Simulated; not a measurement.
Input:

Input:
```yaml
crystal:
  periodic: [false, false, false]
  atoms:
    - {symbol: O, position_ang: [-2.35775735, -0.38801892, -0.44689481]}
    - {symbol: B, position_ang: [-1.23494447, 0.00069577, -0.24039824]}
    - {symbol: O, position_ang: [-0.01919353, 0.47349117, -0.01841906]}
    - {symbol: B, position_ang: [1.23008676, 0.11914067, 0.23573654]}
    - {symbol: O, position_ang: [2.37998696, -0.16037002, 0.46822743]}
basis:
  gaussian:
    orbitals: def2-TZVPD
hamiltonian:
  xc: {name: LC-wPBE}
output: {forces: true}
```

Problem. Predict the final energy.

Solution. -275.45805 Eh (LC-wPBE/def2-TZVPD). The basis has 194 functions.
